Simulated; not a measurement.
## MP2, SCS-MP2 and SOS-MP2 from spin components

System: C₃H₇O₂, charge -1, singlet, at a GFN2-xTB geometry (a state made from the parent by changing its charge) (a gas-phase anion, which may not be bound at this level). Level: MP2/6-31G* in the program. Sums are taken with unrounded values, so a last digit can differ.

The program was given this input:
Input:
```yaml
crystal:
  periodic: [false, false, false]
  atoms:
    - {symbol: C, position_ang: [1.16148178, 1.07440931, -0.01354193]}
    - {symbol: C, position_ang: [0.58090193, -0.37898641, 0.11992827]}
    - {symbol: O, position_ang: [0.95245009, -1.03689518, 1.18436146]}
    - {symbol: C, position_ang: [-0.99023775, -0.23630440, 0.04919814]}
    - {symbol: O, position_ang: [-1.46724584, 0.33697079, -1.17264370]}
    - {symbol: H, position_ang: [0.90045085, 1.65004019, 0.87414380]}
    - {symbol: H, position_ang: [2.24706218, 1.02474447, -0.08483372]}
    - {symbol: H, position_ang: [0.76101945, 1.56673367, -0.89947361]}
    - {symbol: H, position_ang: [0.85550716, -0.89054420, -0.87139428]}
    - {symbol: H, position_ang: [-1.31548879, 0.37882895, 0.90120237]}
    - {symbol: H, position_ang: [-1.41362368, -1.24223813, 0.17707521]}
    - {symbol: H, position_ang: [-2.42943692, 0.35711934, -1.12396889]}
basis:
  gaussian:
    orbitals: 6-31G*
total_charge: -1
magnetization: {spin_polarized: false}
correlation: {method: mp2}
```

It gave an SCF energy of -267.322205 Eh, a same-spin correlation energy of -0.195050 Eh and an opposite-spin one of -0.562959 Eh.

Q: Work out the MP2, SCS-MP2 (6/5 and 1/3) and SOS-MP2 (1.3 and 0) correlation and total energies.

A: MP2: -0.562959 + (-0.195050) = -0.758009 Eh, total -268.080214 Eh, as the program printed. SCS-MP2: 1.2 × (-0.562959) + (-0.195050)/3 = -0.740567 Eh, total -268.062772 Eh. SOS-MP2: 1.3 × (-0.562959) = -0.731846 Eh, total -268.054052 Eh. Opposite spins carry 74 % of the MP2 correlation; same-spin pairs are already kept apart by exchange.
